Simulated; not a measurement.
Reaction (formal exchange of groups at the Si–B bond): `[GaH2][BH][SiH2]I` + `CCl` → `Cl[SiH2]I` + `C[BH][GaH2]`

Calculated with an electronic-structure code (gas phase, PBE0-D4/def2-TZVP geometries, no zero-point term in ΔE). CCSD(T)/CBS adds triple-zeta CCSD(T) − MP2 to the extrapolated MP2 energy (def2 sets, frozen cores). This one scheme is used for every species. Functionals use def2-TZVPP. def2 core potentials past Kr. For Ga, I outer-core shells are correlated without core-valence functions, which leaves a few kJ/mol of doubt a bond. Scalar relativity is left out up to krypton. One conformer a species, not always the lowest. Close contacts that the SMILES don't draw, and that count in the energies: I···B 2.59 Å in `[GaH2][BH][SiH2]I`.

`[GaH2][BH][SiH2]I`:

Z-matrix (Å, degrees):
```
B
Si 1 1.951
I 1 2.586 2 65.5
Ga 1 2.066 2 123.1 3 -98.0
H 1 1.197 2 113.8 3 91.1
H 2 1.484 1 124.9 3 -98.4
H 2 1.483 1 123.6 3 97.4
H 4 1.580 1 119.2 2 -104.7
H 4 1.575 1 124.4 2 73.8
```

`CCl`:

Cartesian coordinates in Å:
```
C 0.011 -0.041 0.140
Cl -0.118 0.455 -1.558
H -0.890 -0.586 0.412
H 0.113 0.850 0.755
H 0.885 -0.678 0.251
```

`Cl[SiH2]I`:

Cartesian coordinates in Å:
```
Cl 0.595 -0.355 1.879
Si 0.144 -0.077 -0.095
I -1.974 1.081 -0.342
H 0.031 -1.401 -0.739
H 1.204 0.752 -0.704
```

`C[BH][GaH2]`:

Cartesian coordinates in Å:
```
C -0.529 -1.335 -0.014
B -0.582 0.215 0.120
Ga 1.013 1.520 -0.151
H -1.458 -1.774 -0.388
H -0.452 -1.680 1.032
H 0.321 -1.760 -0.548
H -1.635 0.685 0.472
H 2.022 1.892 1.005
H 1.300 2.237 -1.528
```

| level | ΔE (kcal/mol) |
| --- | --- |
| r2SCANh-D4 | -35.5 |
| CAM-B3LYP-D4 | -38.5 |
| ωB97X-V | -36.8 |
| B2PLYP | -37.1 |
| r2SCAN0 | -36.3 |
| CCSD(T)/def2-TZVPP | -34.2 |
| MP2/CBS(def2) | -35.3 |
| CCSD/CBS(def2) | -37.0 |

What does CCSD(T)/CBS give? (Estimate.)

Computed: -34.6 kcal/mol. The listed levels differ from it by -0.9, -3.9, -2.2, -2.5, -1.7, 0.4, -0.7, -2.4 kcal/mol.

What do rigid-rotor, harmonic-oscillator terms from PBE0-D4/def2-TZVP frequencies (298.15 K, 1 bar) make of the CCSD(T)/CBS value? (Best estimate.)

The program gave: ΔZPE = -0.4 kcal/mol, ΔH = -35.2 kcal/mol, ΔS = 15 J/(mol·K), ΔG = -36.2 kcal/mol.

Largest T1 diagnostic among the species: 0.013.

Leaving LDA and LC-ωPBE aside and taking each functional with its dispersion term where it has one, the values, not all of them listed here, spread over 8.4 kcal/mol, from BHLYP-D4 to PBE-D4. LDA lies +1.8 kcal/mol from PBE without D4. From BLYP to BHLYP (50 % exact exchange), in def2-TZVPP and without D4, ΔE moves by −4.5 kcal/mol. The D4 term adds +1.9 kcal/mol with B3LYP and +1.0 kcal/mol with PBE0; it sums over pairs of atoms, weighted by their polarisabilities, and B3LYP, whose exchange is more repulsive, gets the larger term.

CCSD(T)/CBS has its own doubt, a few kJ/mol and more with outer-core shells, so smaller differences from it don't rank the levels.

B3LYP here is the variant with VWN-RPA as its local correlation; programs differ in this.

Wall-clock times of runs on species here (5 to 9 atoms): PBE0-D4/def2-TZVPP single point (4 runs), 1.3 to 4 s each on 2 to 4 threads; BHLYP-D4/def2-TZVPP single point (4 runs), 1.3 to 4.4 s each on 2 to 4 threads; LC-wPBE/def2-TZVPP single point (2 runs), 2.4 to 3.4 s each on 2 to 4 threads; r2SCANh-D4/def2-TZVPP single point (4 runs), 2.5 to 6.5 s each on 2 to 4 threads; CCSD(T)/def2-TZVPP single point (4 runs), 3 s to 4 min each on 2 to 4 threads, plus one NVIDIA H100 GPU for one of the runs; PBE0-D4/def2-TZVP vibrational analysis (4 runs), 16 s to 2.9 min each on 2 to 4 threads. They ran on AMD EPYC 7R13 or Arm Neoverse V2 (where recorded). Some hosts and some GPUs were shared, and the program was a development build.
